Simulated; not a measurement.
CH3BNSi, SMILES `N#C[B-][SiH3]` (lower triplet) (charge -1, multiplicity 3). This triplet lies 0.49 eV below the relaxed singlet at the level B3LYP/aug-cc-pVTZ // PBE0-D3(BJ)/def2-TZVPD.

Cartesian coordinates (Å):
SMILES: N#C[B-][SiH3]
```xyz
7

N      3.2979    -0.5915     0.3310
C      2.1536    -0.3343     0.4534
B      0.7435    -0.0026     0.6563
Si    -1.0777     0.1812     0.0889
H     -1.7700    -1.0761    -0.3870
H     -2.0068     0.6786     1.1647
H     -1.3405     1.1446    -1.0462
```
Charge -1, spin multiplicity 3.

Give the natural occupations of the active orbitals, the CASSCF energy and the corrected energy for frozen-core fic-MRCISD+Q@CASSCF(6e,6o)/aug-cc-pVTZ // PBE0-D3(BJ)/def2-TZVPD run with an electronic-structure code.


```yaml
natural_occupations: 1.94, 1.94, 1.00, 1.00, 0.06, 0.06
CASSCF energy: -407.7709 Ha
corrected_energy: -408.3008 Ha
weight_of_the_reference: 0.866
```
